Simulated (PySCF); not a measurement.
Job file and geometry (Å, from GFN2-xTB) of an NMR shielding run on SMILES B(B(N)N)CC#CB(F)F, C3H7B3F2N2, GIAO PBE0/pcSseg-1 NMR shielding, non-relativistic, gas phase (PySCF 2.14.0, density-fitted response routines); density fitting, a coarse starting grid and PySCF grid level 2 are the driver's defaults:

```
$ OMP_NUM_THREADS=1 python probes_run.py task.json out

{"job": {"kind": "nmr", "xc": "PBE0", "basis": "pcSseg-1"}, "charge": 0, "multiplicity": 1}
N     -2.889383     1.029123    -0.166734
B     -2.140169    -0.100361     0.227915
N     -2.789965    -1.349391     0.149387
B     -0.550608     0.013117     0.743239
C      0.572054     0.551555    -0.251195
C      1.919372     0.269697     0.153979
C      3.042013     0.003968     0.518935
B      4.437752    -0.314599     0.965475
F      5.061680     0.351694     1.925395
F      5.163364    -1.285743     0.430626
H     -2.547320     1.971414    -0.130458
H     -3.856244     0.977007    -0.439465
H     -3.735016    -1.463504    -0.176069
H     -2.358978    -2.217356     0.408181
H     -0.196401    -0.264521     1.828894
H      0.438352     1.639720    -0.273438
H      0.422499     0.200210    -1.275116
```

**Question.** What does the program print?

**Answer.** 
```
coarse grid: 15152 points
cycle   1  E = -501.6084504324  dE =  1.274e+00  |g| = 8.202e-01  |ddm| = 4.433e+00
cycle   2  E = -501.5512497862  dE =  5.720e-02  |g| = 1.050e+00  |ddm| = 1.395e+00
cycle   3  E = -501.7390695825  dE = -1.878e-01  |g| = 1.079e-01  |ddm| = 7.696e-01
cycle   4  E = -501.7411144911  dE = -2.045e-03  |g| = 5.853e-02  |ddm| = 1.492e-01
cycle   5  E = -501.7418291716  dE = -7.147e-04  |g| = 2.823e-02  |ddm| = 5.748e-02
cycle   6  E = -501.7420146381  dE = -1.855e-04  |g| = 2.165e-03  |ddm| = 2.101e-02
cycle   7  E = -501.7420154108  dE = -7.727e-07  |g| = 1.220e-03  |ddm| = 3.599e-03
final grid: 150048 points
cycle   8  E = -501.7996099934  dE = -6.150e-05  |g| = 1.012e-02  |ddm| = 3.987e-02
cycle   9  E = -501.7995991665  dE =  1.083e-05  |g| = 1.261e-02  |ddm| = 2.036e-02
cycle  10  E = -501.7996312417  dE = -3.208e-05  |g| = 1.330e-03  |ddm| = 1.147e-02
cycle  11  E = -501.7996315920  dE = -3.503e-07  |g| = 6.302e-04  |ddm| = 1.491e-03
cycle  12  E = -501.7996316831  dE = -9.109e-08  |g| = 1.751e-04  |ddm| = 5.911e-04
cycle  13  E = -501.7996316911  dE = -8.026e-09  |g| = 2.755e-05  |ddm| = 2.063e-04
cycle  14  E = -501.7996316913  dE = -1.714e-10  |g| = 9.316e-06  |ddm| = 3.382e-05
converged SCF energy = -501.7996316913

GIAO shielding tensors (ppm)
atom      isotropic    diamagn.    paramagn.     s11        s22        s33       span
  0 N      199.688     316.007    -116.319    146.324    210.517    242.223     95.900
  1 B       72.588     197.100    -124.513     46.953     49.381    121.429     74.476
  2 N      198.517     314.780    -116.263    141.132    213.404    241.015     99.883
  3 B       -5.802     191.899    -197.702   -105.001    -41.398    128.991    233.992
  4 C      160.143     256.666     -96.523    137.476    165.631    177.322     39.845
  5 C       66.235     265.459    -199.224    -49.710     -8.247    256.661    306.371
  6 C      107.980     260.521    -152.541     23.152     40.534    260.253    237.101
  7 B       84.349     196.074    -111.725     71.679     86.860     94.508     22.829
  8 F      247.458     465.873    -218.415     71.661    304.157    366.557    294.896
  9 F      246.787     467.174    -220.387     70.212    303.396    366.752    296.541
 10 H       29.797      32.400      -2.603     23.851     27.759     37.781     13.930
 11 H       29.444      29.593      -0.149     24.266     26.644     37.420     13.154
 12 H       29.348      29.374      -0.027     24.409     26.529     37.105     12.696
 13 H       29.559      32.100      -2.541     24.187     26.749     37.741     13.554
 14 H       22.392      30.872      -8.480     12.324     27.166     27.684     15.359
 15 H       29.471      30.361      -0.891     22.861     30.403     35.147     12.286
 16 H       28.273      31.699      -3.426     22.878     28.639     33.303     10.426
```

Size and cost of the density-fitted run: 205 basis functions, 65 s wall time on 1 thread of an Arm Neoverse N1, shared host; peak memory 0.9 GiB.
